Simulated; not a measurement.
Reaction (ligand exchange at a Ga–N bond): `OB[NH][GaH2]` + `C=N` → `C=[N][GaH2]` + `NBO`

Program: an electronic-structure code. Geometries: PBE0-D4/def2-TZVP. ΔE: electronic, gas phase. CCSD(T)/CBS is the MP2 limit (def2-TZVPP, def2-QZVPP) plus CCSD(T) − MP2 in def2-TZVPP, frozen cores. This one scheme is used for every species. Functionals use def2-TZVPP. HSE06 is defined as in plane-wave codes. For Ga outer-core shells are correlated without core-valence functions, which leaves a few kJ/mol of doubt a bond. Scalar relativity is left out up to krypton. Each species was taken in one conformer, which may not be the lowest. Close contacts that the SMILES don't draw, and that count in the energies: Ga···O 2.21 Å in `OB[NH][GaH2]`.

`OB[NH][GaH2]`:

Cartesian coordinates in Å:
```
O 0.282 -1.187 -0.154
B -0.119 -0.516 1.033
N -0.326 0.807 0.714
Ga 0.091 0.777 -1.155
H 0.475 -2.123 -0.139
H -0.223 -1.108 2.067
H -0.617 1.521 1.355
H 1.544 1.192 -1.569
H -1.108 0.636 -2.153
```

`C=N`:

```xyz
5

C     0.073   -0.336    0.184
N    -0.237    0.885    0.165
H     0.289   -0.942   -0.704
H     0.137   -0.848    1.146
H    -0.262    1.241   -0.791
```

`C=[N][GaH2]`:

Z-matrix (Å, degrees):
```
C
N 1 1.242
H 1 1.101 2 121.6
H 1 1.101 2 123.4 3 -180.0
Ga 2 1.803 1 162.6 3 -180.0
H 5 1.556 2 115.6 1 -93.0
H 5 1.556 2 115.6 1 92.9
```

`NBO`:

Cartesian coordinates in Å:
```
N -0.309 -0.089 1.019
B 0.314 -0.001 -0.228
O -0.463 0.191 -1.341
H -1.306 -0.019 1.133
H 0.201 -0.229 1.871
H 1.510 -0.092 -0.308
H 0.053 0.238 -2.146
```

```
   level  ΔE (kJ/mol)
HSE06-D4          3.0
PBE-QIDH         11.1
```

Task: What does CCSD(T)/CBS give? (Estimate.)

Result: Computed: +11.9 kJ/mol. The listed levels differ from it by -8.9, -0.8 kJ/mol.

Largest T1 diagnostic among the species: 0.017.

From r2SCAN to r2SCAN0 (25 % exact exchange), in def2-TZVPP and without D4, ΔE moves by +5.1 kJ/mol. The D4 term adds +4.6 kJ/mol with B3LYP and +2.3 kJ/mol with PBE0; it sums over pairs of atoms, weighted by their polarisabilities, and B3LYP, whose exchange is more repulsive, gets the larger term.

B3LYP here is the variant with VWN-RPA as its local correlation; programs differ in this.

CCSD(T)/CBS has its own doubt, a few kJ/mol and more with outer-core shells, so smaller differences from it don't rank the levels.

Wall-clock times of runs on species here (5 to 9 atoms): PBE0-D4/def2-TZVPP single point (4 runs), 0.8 to 4 s each on 2 threads; CCSD(T)/def2-QZVPP single point (2 runs), 6.5 to 21 s each on 2 threads, plus one NVIDIA H100 GPU for one of the runs; PBE0-D4/def2-TZVP relaxation (4 runs), 8.5 to 38 s each on 2 threads; MP2/def2-QZVPP single point (2 runs), 9 to 26 s each on 2 threads; CCSD(T)/def2-TZVPP single point (4 runs), 2.5 s to 2.2 min each on 2 threads; PBE0-D4/def2-TZVP vibrational analysis (4 runs), 11 s to 2.4 min each on 2 threads. They ran on Arm Neoverse V2 or Intel Xeon Platinum 8559C (where recorded). Some hosts and some GPUs were shared, and the program was a development build.
